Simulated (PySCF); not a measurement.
An unknown gives this computed stick spectrum. Level of theory: TDDFT CAM-B3LYP/def2-SVPD, vertical, gas phase, core orbitals frozen in the response in PySCF. Geometries: GFN2-xTB, one conformer each.

```csv
state,E (eV),f
S1,7.32,0.022
S2,7.90,0.011
S3,7.99,0.0071
S4,8.22,0.022
S5,8.31,0.011
S6,8.42,0.149
S7,8.53,0.0010
S8,8.59,0.047
```

Triplets computed (Tamm–Dancoff): 7.13, 7.58, 7.76 eV.

Question: Which structure fits? All have the formula C3H12OSi2.
A. `COCC([SiH3])[SiH3]`
B. `[SiH3][Si@@H](O)C(C)C`
C. `OCCC([SiH3])[SiH3]`

Answer: A. Its S1, at 7.32 eV, is the highest among the candidates; the nearest of the others has S1 at 7.04 eV. S1 is HOMO→LUMO (71%), HOMO→LUMO+2 (10%). Löwdin shares by element: HOMO oxygen 55%, carbon 19% or more, hydrogen 6% or more (atoms not listed hold the other 20%); LUMO silicon 34%, carbon 17% or more (atoms not listed hold the other 49%). At the same level the other candidates give, for their lowest levels:
- `CC(C)[Si@H](O)[SiH3]`: 6.49 eV (f 0.010); 6.90 eV (f 0.017); 7.29 eV (f 0.051); 7.57 eV (f 0.025); 7.72 eV (f 0.018); T1 6.03 eV; HOMO -9.02, LUMO 0.61 eV
- `OCCC([SiH3])[SiH3]`: 7.04 eV (f 0.009); 7.57 eV (f 0.013); 7.84 eV (f 0.001); 8.08 eV (f 0.094); 8.24 eV (f 0.049); T1 6.76 eV; HOMO -9.26, LUMO 0.94 eV

Conformer computed: `[CH3:1][O:2][CH2:3][CH:4]([SiH3:5])[SiH3:6]`: C1–O2–C3–C4 172°, O2–C3–C4–Si5 -36°.

Without π bonds the low states are Rydberg-like; a valence basis with one diffuse set may place them up to an eV too high.

Time and hardware: 3 timed runs behind this (TDDFT CAM-B3LYP/def2-SVPD; inputs of 18 atoms) needed 67 s to 3 min of wall time each, on one thread of various Arm Neoverse and Intel Xeon processors. The hosts were shared with other jobs, which can slow a run.
